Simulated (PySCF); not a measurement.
Cartesian coordinates in Å; atom numbers follow the order of the lines, from 1:
```xyz
17

C    -0.7910   -1.3681   -0.6723
C    -0.4632   -0.4501    0.4976
F    -0.8149   -1.1326    1.6693
C     1.0367   -0.1500    0.6339
C     1.6374    0.6610   -0.5042
S     0.9289    2.3476   -0.5544
S    -0.9926    1.8334   -0.9872
C    -1.3254    0.8138    0.4861
H    -0.1313   -2.2322   -0.6701
H    -0.6887   -0.8360   -1.6134
H    -1.8174   -1.7153   -0.5784
H     1.1890    0.3852    1.5752
H     1.5628   -1.1054    0.7081
H     2.7045    0.8046   -0.3431
H     1.4786    0.1946   -1.4753
H    -2.3798    0.5458    0.4421
H    -1.1408    1.4158    1.3763
```

Geometry: GFN2-xTB; GIAO shifts from PySCF 2.14.0 with density-fitted response routines, gas phase, non-relativistic, averaged over equivalent atoms.

At PBE0/pcSseg-1 (195 basis functions, 34 s wall time on 1 thread of an Arm Neoverse V2, shared host):
```csv
atoms,δ (ppm)
C2,94.5
C8,49.8
C4,44.2
C5,42.6
C1,24.4
F3,-153.4
H17,2.94
H15,2.92
H14,2.64
H16,2.62
H13,2.12
H12,1.98
H9/H10/H11,1.66
```

Chemical shifts δ = σref − σ; TMS for ¹³C (σ = 186.93 ppm) and ¹H (σ = 31.72 ppm); CFCl3 for ¹⁹F (σ = 170.95 ppm), all at this level.

Problem. Estimate the result of repeating the calculation with PBE0/6-311G**.

Solution. 
```
     atoms  δ at PBE0/6-311G**  change
        C2                94.0    -0.5
        C8                50.1    +0.3
        C4                44.8    +0.6
        C5                42.7    +0.1
        C1                24.2    -0.2
        F3              -159.0    -5.6
       H17                2.93   -0.01
       H15                2.97   +0.05
       H14                2.72   +0.08
       H16                2.65   +0.03
       H13                2.17   +0.05
       H12                2.09   +0.11
H9/H10/H11                1.64   -0.02
```

Chemical shifts δ = σref − σ; TMS for ¹³C (σ = 190.38 ppm) and ¹H (σ = 32.08 ppm); ¹⁹F (σ = 166.56 ppm) against CFCl3, all at this level.

The largest change is at F3 (fluorine on an sp3 carbon). Cost: 214 basis functions, 34 s wall time on 1 thread of an Arm Neoverse V2, shared host. The order of the carbon signals is the same at both levels.

Unscaled 19F shifts against computed CFCl3 carry errors that often reach 10 to 50 ppm.
